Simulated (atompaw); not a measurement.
Building the PAW (atompaw) potential for Ce (Z = 58) (PBE, scalar-relativistic).

Input for atompaw 4.2.0.5:

```
Ce 58
GGA-PBE scalarrelativistic loggrid 2001 logderivrange -5 5 251
6 6 5 4 0 0
6 1 0
5 2 1
4 3 1
0 0 0
c
c
c
c
v
v
c
c
c
v
v
c
c
v
v
3
3.00 2.30 2.70 2.55
n
n
y
0.6
n
y
-0.05
n
bloechl sinc
4 1 vpsmatchnc
PWSCFOUT
UPFDX 0.0125d0 UPFXMIN -7.d0 UPFZMESH 58.d0
END
```

Command:

```bash
atompaw < Ce.input > Ce.log
```

Resulting log (summary file):

```
Completed calculations for Ce (AE)

 Exchange-correlation type: GGA, Perdew-Burke-Ernzerhof

 Radial integration grid is logarithmic
 r0 =   1.1590330E-04 h =   6.7223912E-03   n =      2001 rmax =   8.0000000E+01

 Scalar relativistic calculation

 AEatom converged in  36 iterations
   nz     =  58.00
   delta  =       9.979648738615E-15

 All Electron Orbital energies:
  n  l      occupancy      energy
  1  0      2.0000000E+00 -2.9598823E+03
  2  0      2.0000000E+00 -4.7391843E+02
  3  0      2.0000000E+00 -1.0205101E+02
  4  0      2.0000000E+00 -2.0649641E+01
  5  0      2.0000000E+00 -2.9833152E+00
  6  0      2.0000000E+00 -2.7523782E-01
  2  1      6.0000000E+00 -4.2442432E+02
  3  1      6.0000000E+00 -8.6312450E+01
  4  1      6.0000000E+00 -1.5512634E+01
  5  1      6.0000000E+00 -1.7070221E+00
  6  1      0.0000000E+00 -9.9091478E-02
  3  2      1.0000000E+01 -6.3963724E+01
  4  2      1.0000000E+01 -8.1204777E+00
  5  2      1.0000000E+00 -2.2483711E-01
  4  3      1.0000000E+00 -3.9553126E-01

 Total energy
   Total                    :   -17720.91305560098408

 ---
 Completed calculations for Ce (SC)

 Exchange-correlation type: GGA, Perdew-Burke-Ernzerhof

 Radial integration grid is logarithmic
 r0 =   1.1590330E-04 h =   6.7223912E-03   n =      2001 rmax =   8.0000000E+01

 Scalar relativistic calculation

 SCatom converged in   4 iterations
   nz     =  58.00
   delta  =       4.632872559340E-15

 Valence Electron Orbital energies:
  n  l      occupancy      energy
   5  0      2.0000000E+00 -2.9833152E+00
   6  0      2.0000000E+00 -2.7523782E-01
   5  1      6.0000000E+00 -1.7070221E+00
   6  1      0.0000000E+00 -9.9091478E-02
   5  2      1.0000000E+00 -2.2483711E-01
   4  3      1.0000000E+00 -3.9553126E-01

 Total energy
   Total                    :   -17720.91305560361434
   Valence                  :     -481.59813827892145

 PAW parameters:
       lmax =            3
         rc =    3.0085632617919149
        irc =         1513
   rc_shape =    2.3146947875658537
    rc_vloc =    2.7017508043038609
    rc_core =    2.5602848167937715
   Vloc: VPS match (norm-conservation) with l= 4;e=   1.0000E+00
   Projector type: Bloechl + Gram-Schmidt ortho.
   Sinc^2 compensation charge shape zeroed at   2.3147E+00

 Number of basis functions     8
 No.   n  nodes  l      Energy         Cp coeff         Occ
  1    5    4    0   -0.2983315E+01 -0.8964603E+01  0.2000000E+01
  2    6    5    0   -0.2752378E+00 -0.1154796E+02  0.2000000E+01
  3    5    3    1   -0.1707022E+01 -0.5757702E+01  0.6000000E+01
  4    6    4    1   -0.9909148E-01 -0.7366268E+01  0.0000000E+00
  5    5    2    2   -0.2248371E+00 -0.3593935E+01  0.1000000E+01
  6  999    3    2    0.6000000E+00 -0.4297847E+01  0.0000000E+00
  7    4    0    3   -0.3955313E+00  0.5938135E+01  0.1000000E+01
  8  999    1    3   -0.5000000E-01  0.8653947E+01  0.0000000E+00

 Eigenvalues of overlap operator (in the basis of projectors):
    1        3.35721399E-04
    2        2.20213076E-02
    3        1.84753234E-01
    4        1.40918765E+00
    5        1.57879995E+00
    6        3.03385293E+00
    7        4.32929884E+00
    8        2.76800365E+01

 Orbital leakage outside PAW augmentation regions
   orb  is_core?  %out_of_sphere
   1 0    T           0.00
   2 0    T           0.00
   3 0    T           0.00
   4 0    T           0.00
   5 0    F           0.90
   6 0    F          83.22
   2 1    T           0.00
   3 1    T           0.00
   4 1    T           0.00
   5 1    F           3.82
   6 1    F          94.94
   3 2    T           0.00
   4 2    T           0.00
   5 2    F          39.94
   4 3    F           1.65

 Summary of PAW energies
   Total valence energy     :   -481.59813650766944
   Smooth energy            :   -111.02776647288206
   One center               :   -370.57037003478740
   Smooth kinetic           :     78.54414516887836
   Vloc energy              :   -146.86243427467568
   Smooth exch-corr         :    -50.17328430552917
   One-center xc            :   -368.21545936084567

  Detected negative values for pseudo core + nhat
    which may cause trouble
  Please try reducing rc_core and or adjusting compensation charge shape
```

The run took about 8.4 s on one core of a shared server CPU.
